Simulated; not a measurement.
The numbers below are computed, except where a source is named.
Task: Valence configurations of Pu+ (all share [Rn]). Code: a radial shooting solver on a logarithmic mesh with Libxc functionals. Model: Dirac Kohn-Sham, BLYP, spin-unpolarised, spherical densities, point nucleus; open shells are shared between the two j in proportion to 2j + 1. Order these by energy: 5f6 7p1; 5f5 7s1 7p1; 5f7; 5f5 7s1.5 7p0.5; 5f5.5 7s1.5; 5f6 6d1; 5f6 7s1; 5f5 7s2; 5f6 7s0.5 7p0.5; 5f4 7s1 7p2.

Result: From the lowest, in eV above it: 5f5.5 7s1.5 0.000; 5f6 7s1 0.198; 5f5 7s2 0.633; 5f6 7s0.5 7p0.5 2.118; 5f6 6d1 2.470; 5f7 2.612; 5f5 7s1.5 7p0.5 2.806; 5f6 7p1 4.086; 5f5 7s1 7p1 5.030; 5f4 7s1 7p2 14.820. NIST lists [Rn] 5f6 7s1 as the ground configuration; this level of theory puts 5f5.5 7s1.5 lower, by 0.198 eV. The energies are those of spherical spin-averaged densities, not of single terms.

Cost: 10 timed runs behind this needed 0.24 to 0.27 s of wall time each (median 0.26 s), on one thread (processor not recorded).
